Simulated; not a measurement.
I+, configuration [Kr] 4d10 5s2 5p3 6s1 (not the ground configuration).

Method: scalar-relativistic Kohn-Sham, BLYP, spin-polarised, spherical densities, finite nucleus; open shells are filled with parallel spins first (spin-orbit coupling, left out, can overturn this in heavy ions); Fermi nuclear charge, rms radius 4.75 fm; computed with a radial shooting solver on a logarithmic mesh with Libxc functionals.

Energy parts (eV):
total: -193638.866
kinetic: 203251.309
electron-nucleus: -467805.049
Hartree: 75847.136
exchange-correlation: -4932.262

Orbitals (lengths in bohr, moments of r in powers of bohr):
orbital  occ.  eigenvalue (eV)      <r^4>
1s up       1        -33001.42  2.642e-06
1s down     1        -33001.29  2.642e-06
2s up       1        -5110.735  0.0004502
2s down     1        -5110.675  0.0004502
2p up       3        -4589.119  0.0003254
2p down     3        -4589.018  0.0003254
3s up       1        -1042.366    0.01934
3s down     1        -1042.257    0.01934
3p up       3        -873.3337    0.02032
3p down     3        -873.2104    0.02031
3d up       5        -619.9960    0.01775
3d down     5        -619.8780    0.01774
4s up       1        -194.3567     0.5636
4s down     1        -194.0973     0.5621
4p up       3        -141.3546     0.7800
4p down     3        -141.0858     0.7745
4d up       5         -64.1255      1.698
4d down     5         -63.7200      1.644
5s up       1         -30.6214      23.75
5s down     1         -28.6188      24.14
5p up       3         -19.2266      49.32
5p down     0         -17.2233      53.58
6s up       1          -6.9844      901.7

The highest occupied level is 6s up at -6.984 eV. The configuration is held as typed, so some empty levels lie below it. The density falls to 0.001 e/bohr^3 at r = 4.89 bohr. The electron density at the nucleus is 2.571e+05 e/bohr^3 (large components only). Summed over all electrons, <r^2> = 67.32 bohr^2, which gives a Langevin (diamagnetic) susceptibility term of -53.3 x 10^-6 cm^3/mol. Spin moment in Bohr magnetons: 4. The spin density at the nucleus is 10.83 e/bohr^3 (1s -0.44, 2s 0.15, 3s 0.10, 4s 0.34, 5s -1.85, 6s 12.52).

Run time: the calculation behind this needed 0.33 s of wall time on one thread (processor not recorded).
